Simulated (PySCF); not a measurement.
A side-by-side comparison of computed properties.

First species: C4H9FO2S.
Atom-mapped SMILES: `[CH3:1][C@H:2]([F:3])[CH2:4][S:5]([CH3:6])(=[O:7])=[O:8]` (hydrogens: H9, H10, H11 on C1; H12 on C2; H13, H14 on C4; H15, H16, H17 on C6)

Structure used (GFN2-xTB), in Å, numbered top down from 1:
```
atom  x, y, z in Å
C1    -2.4540    0.5127   -0.3219
C2    -0.9555    0.5390   -0.0646
F3    -0.3244    1.0509   -1.1912
C4    -0.3697   -0.8265    0.2233
S5     1.3206   -0.6548    0.9098
C6     2.3843   -0.2355   -0.4922
O7     1.3043    0.4420    1.8379
O8     1.7156   -1.9444    1.4045
H9    -2.9754    0.1897    0.5735
H10   -2.7975    1.5076   -0.5929
H11   -2.6822   -0.1688   -1.1379
H12   -0.6992    1.2218    0.7548
H13   -0.9402   -1.3445    0.9887
H14   -0.3011   -1.4402   -0.6705
H15    2.3751   -1.0723   -1.1777
H16    2.0125    0.6671   -0.9570
H17    3.3798   -0.0789   -0.0964
```

Second species: C₆H₇ClO₂SSi.
SMILES: `ClS(=O)(=O)c1ccccc1[SiH3]`

Levels: PBE0/pcSseg-1 for dipole moment, HOMO energy, LUMO energy and HOMO–LUMO gap; GFN2-xTB for rotational constant A and rotational constant C. Geometries: GFN2-xTB. Each species is one conformer at its optimised geometry, gas phase, non-relativistic unless stated. Electronic properties by PySCF.

The conformers computed, where there is a choice (atom-mapped SMILES and torsion angles):
- `[CH3:1][C@H:2]([F:3])[CH2:4][S:5]([CH3:6])(=[O:7])=[O:8]`: C1–C2–C4–S5 -166°, C2–C4–S5–C6 -76°
- `[O:1]=[S:2](=[O:3])([Cl:4])[c:5]1[cH:6][cH:7][cH:8][cH:9][c:10]1[SiH3:11]`: O1–S2–C5–C6 -23°

```tsv
property	column X	column Y
dipole moment	4.59 D	3.79 D
HOMO energy	-8.33 eV	-8.29 eV
LUMO energy	-2.21 eV	0.98 eV
HOMO–LUMO gap	6.12 eV	9.27 eV
rotational constant A	1.061 GHz	3.104 GHz
rotational constant C	0.519 GHz	1.018 GHz
```

(1) Which column belongs to which species?

(2) How does each property change from the first species to the second?

Answers

(1) Column X is the second species and column Y the first. The first has 17 atoms and 74 electrons, the second 18 and 106.

(2) dipole moment +0.80 D; HOMO energy -0.04 eV; LUMO energy -3.19 eV; HOMO–LUMO gap -3.15 eV; rotational constant A -2.043 GHz; rotational constant C -0.499 GHz.

On the first: The dipole matches unit charges of opposite sign 0.79 Å apart (1 e·Å = 4.8032 D). A dipole of 3.79 D is allowed in C1, and pure rotational transitions are dipole-allowed.

On the second: In atomic units the dipole is 1.81 e·bohr (1 au = 2.5417 D).

Run times: of two timed runs behind this (PBE0/pcSseg-1 NMR shielding; inputs of 17 to 18 atoms), the shorter took 28 s of wall time and the longer 83 s, on one thread (processor not recorded).
